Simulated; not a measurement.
All-electron atom: neutral livermorium in [Rn] 5f14 6d10 7s2 7p4 (a chosen configuration; the ground configuration is not known). Method: Dirac Kohn-Sham, AM05, spin-unpolarised, spherical densities, finite nucleus; open shells fill j = l - 1/2 first; Fermi nuclear charge, rms radius 6.12 fm (estimated from 0.836 A^(1/3) + 0.57 fm); computed with a radial shooting solver on a logarithmic mesh with Libxc functionals.

Normalised radial functions P(r) = r R(r) (large component), r in bohr:

```
   r/bohr * 5f7/2, o 7p1/2 (the largest magnitude, 1.38, reaches the edge; | marks zero, & curves that meet)
  0.00218                             *o
 0.002559                             *o
 0.003027                             *o
 0.003552                             *o
 0.004168                             *o
 0.004892                             *o
 0.005787                             *o
 0.006791                             * o
 0.007969                             * o
 0.009352                             * o
  0.01097                             * o
  0.01298                             * o
  0.01523                             * o
  0.01788                             * o
  0.02098                             * o
  0.02482                             *o
  0.02912                             *o
  0.03418                             o*
  0.04011                            o|*
  0.04707                           o | *
  0.05568                           o |  *
  0.06534                          o  |    *
  0.07667                           o |      *
  0.08998                            o|        *
   0.1064                             |o          *
   0.1249                             | o           *
   0.1466                             |  o            *
    0.172                             |  o            *
   0.2019                             | o           *
   0.2388                            o|        *
   0.2802                          o  |*
   0.3288                     *  o    |
   0.3859             *           o   |
   0.4565     *                      o|
   0.5357  *                          |  o
   0.6286  *                          |     o
   0.7377      *                      |      o
   0.8657           *                 |     o
    1.024                *            |o
    1.202                     *  o    |
     1.41                   o     *   |
    1.655                o          * |
    1.958              o             *|
    2.297               o             *
    2.696                 o           *
    3.164                    o        *
    3.713                       o     *
    4.392                         o   *
    5.154                           o *
    6.048                            o*
    7.098                             &
    8.396                             &
    9.853                             &
    11.56                             &
```

5f7/2: eigenvalue -118.40 eV, 1 radial node at r = 0.287 bohr, <r> = 0.650 bohr, 90 % of the charge inside 0.970 bohr. 7p1/2: eigenvalue -9.746 eV, 5 radial nodes at r = 0.0327, 0.101, 0.231, 0.482, 1.05 bohr, <r> = 2.36 bohr, 90 % of the charge inside 3.49 bohr.

Run time: the run behind this took 0.26 s of wall time on one thread (processor not recorded).
